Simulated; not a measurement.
Neutral livermorium inside a hard spherical wall (all orbitals vanish at R), configuration held at [Rn] 5f14 6d10 7s2 7p4 and not refilled when levels cross. Calculated with a radial shooting solver on a logarithmic mesh with Libxc functionals: scalar-relativistic Kohn-Sham, r2SCAN, spin-unpolarised, spherical densities, finite nucleus; meta-GGA in the generalised Kohn-Sham scheme; Fermi nuclear charge, rms radius 6.12 fm (estimated from 0.836 A^(1/3) + 0.57 fm). Eigenvalues in eV, with the zero of energy where the potential of the charges vanishes at infinity; a dash marks a level that is unbound or too diffuse for the functional's potential to be trusted. A positive occupied level is held by the wall or, in an anion where self-interaction has pushed it up, behind a barrier. The pressure on the wall is -dE/dV.

R (bohr)  E (hartree)  kinetic (hartree)    e(6p)    e(6d)    e(7s)   e(7p)  e(7d, empty)  e(6f, empty)  pressure (GPa)
free      -51652.0305          70733.925  -96.480  -27.201  -22.172  -5.359             -             -               0
15        -51652.0305          70733.925  -96.479  -27.201  -22.172  -5.359         1.382         2.663        < 0.0001
12        -51652.0305          70733.926  -96.476  -27.197  -22.169  -5.356         1.861         3.938        0.000640
10        -51652.0301          70733.930  -96.449  -27.170  -22.144  -5.335         2.428         5.362          0.0115
7         -51652.0141          70734.048  -95.862  -26.598  -21.629  -4.845         4.835         9.116           0.969
5         -51651.8315          70735.034  -93.030  -23.898  -19.295  -1.959        12.153        15.287            24.1
3.5       -51650.3679          70742.056  -83.686  -15.379  -11.081  11.235        37.452        30.030             510
3         -51648.1402          70752.235  -75.070   -7.409   -1.827  26.317        62.189        42.687            1830
2.5       -51641.7973          70779.360  -58.602    9.177   20.536  61.463        113.50        67.932            7910
2         -51620.7443          70861.248  -24.111   49.464   84.223  154.29        233.61        126.69           44100

Timing: 10 timed runs behind this took 0.2 to 0.23 s of wall time each (median 0.21 s), on one thread (processor not recorded).
